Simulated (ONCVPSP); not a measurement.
## What one change does to a pseudopotential (uranium, ONCV)

* Element: uranium
* Generator: ONCVPSP 4.0.1
* Type: optimised norm-conserving Vanderbilt (ONCV)
* Functional: LDA (Perdew-Zunger)
* Relativity: scalar-relativistic
* Frozen core: [Xe] 4f14 5d10
* Valence charge: 14
* Reference configuration: 5f3 6s2 6p6 6d1 7s2
* Partial waves: 6s+7s: rc 2.80 bohr, ncon 4, nbas 8, qcut 3.8 1/bohr, 3 projectors, debl 0.7 Ha; 6p: rc 2.95 bohr, ncon 4, nbas 7, qcut 3.8 1/bohr, 2 projectors, debl 2.5 Ha; 6d: rc 4.00 bohr, ncon 5, nbas 10, qcut 3.1 1/bohr, 2 projectors, debl 2.8 Ha; 5f: rc 1.95 bohr, ncon 5, nbas 9, qcut 9.6 1/bohr, 2 projectors, debl 3.3 Ha
* Local potential: polynomial inside 1.90 bohr (lpopt 3, dvloc0 2 Ha)
* Core correction: polynomial model core, fcfact 0.2

Change: f: rc 2.56.

Cutoffs: the cutoffs (Ha) at which the residual kinetic energy of the hardest occupied pseudo-wave falls to 1 and 0.1 mHa per electron; they do not see the model core or the augmentation charge, which bear on the density cutoff. Errors are all-electron minus pseudo energies relative to the spin-unpolarised reference configuration.

Q: What does the change do?

A: The potential gets softer (35 Ha and 39 Ha → 28 Ha and 32 Ha); of the 3 tests that both files solve, the error grows in 1 and shrinks in 0 by more than 15 % and 0.3 meV (median size 12.5 → 13.9 meV); neither file shows a bound ghost. A larger radius leaves more room for a smooth pseudo-wave, so fewer plane waves are needed.

| quantity | base | changed |
| --- | --- | --- |
| cutoff, loose | 35 Ha | 28 Ha |
| cutoff, tight | 39 Ha | 32 Ha |
| loose cutoff by channel | s 4.5 Ha, p 4.8 Ha, d 3.8 Ha, f 35 Ha | s 4.5 Ha, p 4.8 Ha, d 3.8 Ha, f 28 Ha |
| bound ghosts | none | none |
| GHOST(+) flags under 300 eV | d at 35.2 eV | d at 35.2 eV |
| tests with a reliable result | 3 of 4 | 3 of 4 |
| error for 5f3 6s2 6p6 6d1 7s1, meV [ΔE 6.93 eV] | -3.7 | -3.9 |
| error for 5f3 6s2 6p6 6d1 7s0, meV [ΔE 19.28 eV] | -12 | -14 |
| error for 5f3 6s2 6p6 6d2 7s0, meV [ΔE 8.51 eV] | -18 | -18 |
| s: phases at 2.84 bohr within 0.05 rad from the reference energy up to (Ha; the scan ends near 5) | 2.6 | 2.6 |
| p: phases at 3.00 bohr within 0.05 rad from the reference energy up to (Ha; the scan ends near 5) | 3.3 | 3.3 |
| d: phases at 4.07 bohr within 0.05 rad from the reference energy up to (Ha; the scan ends near 5) | 0.2 | 0.2 |
| rms error of d²Exc/dni dnj with the model core, mHa | 1.44 | 1.60 |

The phases are scanned on a grid, which can step over a narrow ghost, so a range of agreement may be shorter than given.

Of two timed runs behind this, the shorter needed 6.9 s of wall time and the longer 7.4 s, on one thread (processor not recorded).
